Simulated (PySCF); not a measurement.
In(H)2(Me)(HOMe) (C2H9InO), SMILES CO.[CH3][InH2] (of its parts, which are bonded in the computed structure), neutral, multiplicity 1.

Coordinates come from a PBE0-D3(BJ)/def2-SVP optimisation. The structure was generated by enumeration; whether it is a known compound was not checked. The def2 effective core potentials stand for the cores of In; spin–orbit coupling is left out.

Vertical ionisation energy (IE) and electron affinity (EA) in eV. Rows of orbital energies are one-electron estimates. Where ΔSCF, EOM or ADC give a negative EA the extra electron is unbound and the value depends on the basis.

```json
[
 {"level": "−ε(HOMO), −ε(LUMO), CAM-B3LYP/def2-TZVP (PySCF)", "IE": "8.28", "EA": "-0.33"},
 {"level": "−ε(HOMO), −ε(LUMO), PBE/def2-TZVP (PySCF)", "IE": "?", "EA": "?"}
]
```

Question: What belongs in the gaps? (An estimate is asked for; the answer gives what the named calculation found.)

Answer: 
- −ε(HOMO), −ε(LUMO), PBE/def2-TZVP (PySCF), IE: 5.82
- −ε(HOMO), −ε(LUMO), PBE/def2-TZVP (PySCF), EA: 1.20
